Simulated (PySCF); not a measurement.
Isomers of C8H12GaN, from PBE0-D3(BJ)/def2-SVP geometry optimisation, gas phase (PySCF). One conformer each, no zero-point energy, no frequencies.

Problem. Which is lower in electronic energy at this level?
A. `[cH:1]1[cH:2][cH:3][n:4]([Ga:5]2[CH2:6][CH2:7][CH2:8][CH2:9]2)[cH:10]1` with C3–N4–Ga5–C6 1°, N4–Ga5–C6–C7 -167°, Ga5–C6–C7–C8 -36°, C6–C7–C8–C9 53°, C7–C8–C9–Ga5 -36°: A = 3351, B = 578.5, C = 502.5 MHz, dipole 2.13 D
B. `[GaH3-:1][n+:2]1[cH:3][cH:4][c:5]([CH:6]2[CH2:7][CH2:8]2)[cH:9][cH:10]1` with C4–C5–C6–C7 36°: A = 3908, B = 352.4, C = 333.2 MHz, dipole 8.19 D

Solution. A. That is `c1cc[n]([Ga]2[CH2]CC[CH2]2)c1`, 24.3 kcal/mol below the other.

```tsv
SMILES	mapped SMILES	E (Eh)	relative (kcal/mol)	relative (kJ/mol)	dipole (D)
c1cc[n]([Ga]2[CH2]CC[CH2]2)c1	[cH:1]1[cH:2][cH:3][n:4]([Ga:5]2[CH2:6][CH2:7][CH2:8][CH2:9]2)[cH:10]1	-2290.51046	0.0	0.0	2.13
[GaH3-][n+]1ccc(C2CC2)cc1	[GaH3-:1][n+:2]1[cH:3][cH:4][c:5]([CH:6]2[CH2:7][CH2:8]2)[cH:9][cH:10]1	-2290.47172	24.3	101.7	8.19
```

As drawn, the higher has a three-membered ring, which the lower lacks.

Of two timed runs behind this (PBE0-D3(BJ)/def2-SVP geometry optimisation; inputs of 22 atoms), the shorter took 4.4 min of wall time and the longer 4.7 min, on one thread of Arm Neoverse V2. The hosts were shared with other jobs.
